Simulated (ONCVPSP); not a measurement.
**Pseudopotential generation for N: ONCV, PBE, scalar-relativistic.**

ONCVPSP 4.0.1 was run on this input:

```
# ATOM AND REFERENCE CONFIGURATION
# atsym  z   nc   nv     iexc    psfile
  N 7.00    1    2        4      upf
#
#   n    l    f
    1    0    2.00
    2    0    2.00
    2    1    2.50
#
# PSEUDOPOTENTIAL AND OPTIMIZATION
# lmax
    2
#
#   l,   rc,      ep,       ncon, nbas, qcut
    0    1.05    0.00    4    8    5.40
    1    1.95    0.00    3    7    7.70
    2    1.90    0.29    4    9    5.40
#
# LOCAL POTENTIAL
# lloc, lpopt,  rc(5),   dvloc0
    4    4    0.85    0.00
#
# VANDERBILT-KLEINMAN-BYLANDER PROJECTORs
# l, nproj, debl
    0    2    3.80
    1    2    1.60
    2    1    2.60
#
# MODEL CORE CHARGE
# icmod, fcfact, rcfact
    1    0.60    0.00
#
# LOG DERIVATIVE ANALYSIS
# epsh1, epsh2, depsh
   -2.00    5.00    0.02
#
# OUTPUT GRID
# rlmax, drl
    6.00    0.01
#
# TEST CONFIGURATIONS
# ncnf
    4
# nvcnf
#   n    l    f
    2
    2    0    2.00
    2    1    3.00
#
    2
    2    0    2.00
    2    1    2.00
#
    2
    2    0    2.00
    2    1    1.00
#
    2
    2    0    0.00
    2    1    5.00
#
```

Command:

```bash
oncvpsp.x < N.dat > N.out
```

The program printed (shortened: citation, most of the input echo, consistency checks and plot data are left out):

```
ONCVPSP  (Optimized Norm-Conservinng Vanderbilt PSeudopotential)
scalar-relativistic version 4.0.1

#   n    l    f        energy (Ha)
    1    0    2.00    -1.4424265E+01
    2    0    2.00    -9.2317286E-01
    2    1    2.50    -4.9404580E-01

Reference configufation results
  iterations    24
  all-electron total energy (Ha)   -5.42658563D+01

Begin loop to  construct optimized pseudo wave functions
and semi-local pseudopoentials for all angular momenta

   Wellstate for l =  0  n =  4
     eigenvalue =   2.8768
     asymptotic potential =   3.3768
     half-point radius =  2.6256

Calculating optimized projector #   1

 for l=   0

    Fraction of norm inside rc  0.388492
    Optimizing pswf for qcut=   5.42 a_B^-1,  ecut=  14.66 Ha
    Residual kinetic energy error=  8.92D-03 Ha

    Energy error per electron        Cutoff
         Ha          eV             Ha
         0.01000     0.27211       14.06
         0.00100     0.02721       89.64
         0.00010     0.00272      154.58
         0.00001     0.00027      198.90

Calculating optimized projector #   2

 for l=   0

    Fraction of norm inside rc  0.067883
    Optimizing pswf for qcut=   5.42 a_B^-1,  ecut=  14.66 Ha
    Residual kinetic energy error=  1.01D-02 Ha

    Energy error per electron        Cutoff
         Ha          eV             Ha
         0.01000     0.27211       14.65
         0.00100     0.02721       36.74
         0.00010     0.00272       89.26
         0.00001     0.00027      161.37

   Wellstate for l =  1  n =  4
     eigenvalue =   1.1060
     asymptotic potential =   1.6060
     half-point radius =  4.4664

Calculating optimized projector #   1

 for l=   1

    Fraction of norm inside rc  0.819036
    Optimizing pswf for qcut=   7.69 a_B^-1,  ecut=  29.60 Ha
    Residual kinetic energy error=  8.17D-08 Ha

    Energy error per electron        Cutoff
         Ha          eV             Ha
         0.01000     0.27211       13.94
         0.00100     0.02721       18.29
         0.00010     0.00272       21.79
         0.00001     0.00027       24.81

Calculating optimized projector #   2

 for l=   1

    Fraction of norm inside rc  0.142295
    Optimizing pswf for qcut=   7.69 a_B^-1,  ecut=  29.60 Ha
    Residual kinetic energy error=  4.91D-07 Ha

    Energy error per electron        Cutoff
         Ha          eV             Ha
         0.01000     0.27211       14.45
         0.00100     0.02721       19.32
         0.00010     0.00272       23.17
         0.00001     0.00027       26.15

   Wellstate for l =  2  n =  3
     eigenvalue =   0.2900
     asymptotic potential =   0.7900
     half-point radius =  4.7813

Calculating optimized projector #   1

 for l=   2

    Fraction of norm inside rc  0.084012
    Optimizing pswf for qcut=   5.40 a_B^-1,  ecut=  14.56 Ha
    Residual kinetic energy error=  8.22D-06 Ha

    Energy error per electron        Cutoff
         Ha          eV             Ha
         0.01000     0.27211        3.13
         0.00100     0.02721        7.07
         0.00010     0.00272       10.86
         0.00001     0.00027       14.39

Construct Vanderbilt / Kleinmman-Bylander projectors

B matrix Hermiticity error, ll=   0
   1   2   -2.0078E-04

  Orthonormal projector coefficients  9.8957E+00  3.7403E+00

B matrix Hermiticity error, ll=   1
   1   2   -4.6800E-05

  Orthonormal projector coefficients -1.4965E+00 -6.6012E-01

Model core correction analysis
  based on d2Exc/dn_idn_j

d2excae - all-electron derivatives

   -5.417909D-02   -4.647242D-02
   -4.655482D-02   -4.372870D-02

d2excps - pseudofunction derivatives with no core correction

   -5.341540D-02   -4.854204D-02
   -4.862198D-02   -4.591420D-02

rms 2nd derivative error    1.865214E-03

Polynomial model core charge

d2excps - pseudofunction derivatives with core correction

   -5.102297D-02   -4.794068D-02
   -4.802060D-02   -4.555180D-02

rms 2nd derivative error    2.096964E-03

Pseudoatom total energy   -9.422365

Diagnostic tests using Vanderbilt-Kleinman-Bylander pseudopotentials
  1 or more projectors used as specified by nproj input data

   l    rcore       rmatch      e in        delta e   norm test  slope test

   0   1.0519859   1.0839265  -0.9231729  -0.0000111   1.0000412   1.0000975
   0   1.0519859   1.0839265   2.8768271   0.0000027   1.0002458   1.0002458

   1   1.9597466   2.0192487  -0.4940458  -0.0000029   1.0000208   1.0000231
   1   1.9597466   2.0192487   1.1059542  -0.0000057   1.0000594   1.0000594

   2   1.9019978   1.9597466   0.2900000   0.0000054   1.0000013   1.0000013

 Testing for bound ghosts
   n   l    E NL Schr. Eq   E Basis Diag.   E Cutoff

   1   0       -0.923184       -0.900057    235.64

   2   1       -0.494049       -0.493682     57.92

   3   2       -0.014893        0.216361     94.42

 Testing for highly-localized positive-energy ghosts
       l    <radius>/rc     E Basis Diag.   E Cutoff

Test configuration 0

   n   l     f        eae           eps        diff
   1   0  2.0000  -14.42426517
   2   0  2.0000   -0.92317286   -0.92318399   -1.11D-05
   2   1  2.5000   -0.49404580   -0.49404871   -2.90D-06

    Total energies and differences
      AE_ref= -5.42658563D+01  AE_tst= -5.42658563D+01  dif=  0.00D+00
      PS_ref= -9.42236534D+00  PS_tst= -9.42236534D+00  dif= -2.13D-14
      PSP excitation error=  2.13D-14

Test configuration 1

   n   l     f        eae           eps        diff
   1   0  2.0000  -14.13822183
   2   0  2.0000   -0.68290674   -0.68253394    3.73D-04
   2   1  3.0000   -0.26054783   -0.26143721   -8.89D-04

    Total energies and differences
      AE_ref= -5.42658563D+01  AE_tst= -5.44530351D+01  dif= -1.87D-01
      PS_ref= -9.42236534D+00  PS_tst= -9.60984518D+00  dif= -1.87D-01
      PSP excitation error=  3.01D-04

Test configuration 2

   n   l     f        eae           eps        diff
   1   0  2.0000  -14.76144207
   2   0  2.0000   -1.19296401   -1.19237263    5.91D-04
   2   1  2.0000   -0.76027961   -0.75719421    3.09D-03

    Total energies and differences
      AE_ref= -5.42658563D+01  AE_tst= -5.39535657D+01  dif=  3.12D-01
      PS_ref= -9.42236534D+00  PS_tst= -9.11072182D+00  dif=  3.12D-01
      PSP excitation error=  6.47D-04

Test configuration 3

   n   l     f        eae           eps        diff
   1   0  2.0000  -15.57681778
   2   0  2.0000   -1.80659260   -1.79920033    7.39D-03
   2   1  1.0000   -1.37852229   -1.35824531    2.03D-02

    Total energies and differences
      AE_ref= -5.42658563D+01  AE_tst= -5.28932188D+01  dif=  1.37D+00
      PS_ref= -9.42236534D+00  PS_tst= -8.06054429D+00  dif=  1.36D+00
      PSP excitation error=  1.08D-02

Test configuration 4

   n   l     f        eae           eps        diff
   1   0  2.0000  -14.19691401
   2   1  5.0000   -0.29006931   -0.29343426   -3.36D-03

    Total energies and differences
      AE_ref= -5.42658563D+01  AE_tst= -5.36063028D+01  dif=  6.60D-01
      PS_ref= -9.42236534D+00  PS_tst= -8.76535454D+00  dif=  6.57D-01
      PSP excitation error=  2.54D-03
```

The run took about 3.1 s on one core of a shared server CPU.
